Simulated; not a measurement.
**Redistribution: C3H5F3O + C3H7FO → C2H2F4O + C4H10O**

Gas-phase species: C3H5F3O `CCOC(F)(F)F`, singlet; C3H7FO `CCOCF`, singlet; C2H2F4O `FCOC(F)(F)F`, singlet; C4H10O (diethyl ether) `CCOCC`, singlet. The partners trade CH3 for F; both sit on C, so the bond types are kept.

Shapes, held fixed at every level: PBE0-D4/def2-TZVP. Flexible molecules stand in one conformer, not always the lowest. Programs: an electronic-structure code. The zero-point and thermal change to 298 K, harmonic and unscaled (PBE0-D4/def2-TZVP), is -0.8 kJ/mol.

(1) Estimate ΔH(298 K) of this reaction.

## Answers

(1) The highest level, CCSD(T)/CBS estimate, gives ΔH(298 K) = +27.6 kJ/mol; the levels span +25.6 to +27.6. The column of differences is taken from that level and isn't an error. No measured value is set beside it here. The CBS estimate extrapolates MP2 from def2-TZVPP and def2-QZVPP and adds CCSD(T) − MP2 in the triple-zeta set, cores frozen.

```csv
level,kind,ΔH(298 K) (kJ/mol),less CCSD(T)/CBS estimate
PBE-D4/def2-TZVPP,GGA,+25.9,-1.7
r2SCAN-D4/def2-TZVPP,meta-GGA,+27.6,0.0
B3LYP-D4/def2-TZVPP,global hybrid,+27.3,-0.3
PBE0-D4/def2-TZVPP,global hybrid,+25.9,-1.7
MP2/def2-TZVPP,perturbation theory,+26.1,-1.5
CCSD(T)/def2-SVP,coupled cluster or CI,+25.6,-2.0
CCSD(T)/CBS estimate,coupled cluster or CI,+27.6,0.0
```

Time and hardware: 32 timed runs behind this (inputs of 9 to 15 atoms) needed 1.6 s to 5 min of wall time each (median 4.5 s), on 2 to 4 threads of various Arm Neoverse and Intel Xeon processors (where recorded), plus one NVIDIA H100 GPU for 8 of the runs. Some hosts and some GPUs were shared, so the times are rough. The program was a development build.
